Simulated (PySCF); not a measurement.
A single-point calculation

Yb(CN)3 (singlet in the valence; each metal's 4f electrons, 13 of them, lie in its core potential, out of spins and levels). PySCF 2.14.0, RKS BP86, Yb lcecp-1-SVP with ECP59, C def2-SVP, N def2-SVP; non-relativistic Hamiltonian with scalar-relativistic core potentials where named; density fitting; no spin-orbit coupling. Purpose: finer grid at the relaxed geometry.

```python
mol = gto.M(atom='''
Yb    -0.00000     0.00000    -0.00000
C      2.30114    -0.00001    -0.00000
N      3.48205    -0.00001    -0.00000
C     -1.15056     1.99285     0.00000
N     -1.74102     3.01555     0.00000
C     -1.15057    -1.99284     0.00000
N     -1.74104    -3.01554     0.00000''',
    basis={'Yb': 'lcecp-1-SVP', 'C': 'def2-SVP', 'N': 'def2-SVP'},
    ecp={'Yb': 'lcecp-1-SVP'},
    charge=0, spin=0)
mf = dft.RKS(mol, xc='B88,P86')
mf.grids.atom_grid = (75, 302)  # f atoms: unpruned, at least (60, 302)
mf = mf.density_fit()  # fitting sets: Yb AutoAux, C def2-universal-JKFIT, N def2-universal-JKFIT
mf.conv_tol = 1e-09; mf.max_cycle = 55
mf.kernel(dm0)  # dm0: converged density of the relaxed state
mf.nuc_grad_method().kernel()
```

Run from Python with OMP_NUM_THREADS=2; the lines above give its settings. Where DIIS fails, smearing, a level shift and second-order steps follow.
It took 15 s on 2 threads of Arm Neoverse V2 (shared host), with gradient, populations and further properties, from an already converged density.

Question: Where do the frontier levels lie, over both spins?

Answer: HOMO -8.37 eV, LUMO -4.37 eV. The 4f levels lie in the core potential and are missing.

Question: What does the SCF print?

Answer: 
```
init E= -317.807075252018
cycle= 1 E= -317.807075252928  delta_E= -9.1e-10  |g|= 5.5e-05  |ddm|= 0.000203
cycle= 2 E= -317.807075243073  delta_E= 9.86e-09  |g|= 0.000212  |ddm|= 0.000168
cycle= 3 E= -317.807075253637  delta_E= -1.06e-08  |g|= 7.84e-06  |ddm|= 0.000134
cycle= 4 E= -317.807075253642  delta_E= -4.89e-12  |g|= 6.46e-06  |ddm|= 9.07e-06
Extra cycle  E= -317.807075253484  delta_E= 1.58e-10  |g|= 2.67e-05  |ddm|= 2.07e-05
converged SCF energy = -317.807075253484
```

Question: What are the Mulliken charges and spins?

Answer: 
```csv
atom,charge (e),spin (e)
Yb1,1.192,0.000
C2,-0.356,0.000
N3,-0.041,0.000
C4,-0.356,0.000
N5,-0.041,0.000
C6,-0.356,0.000
N7,-0.041,0.000
```
The spin of the 4f electrons in the core isn't counted.

Question: What forces act on the atoms (eV/Å)?

Answer: 
```
Yb  0.01 0.00 0.00
C   0.00 0.00 0.00
N   0.00 0.00 0.00
C   0.00 0.00 0.00
N   0.00 0.00 0.00
C   0.00 0.00 0.00
N   0.00 0.00 0.00
```
Forces carry noise of the integration grid, about 0.01 to 0.03 eV/Å.

An lcecp potential fixes the number of 4f electrons, so in runs with it no electron can move into or out of that shell.
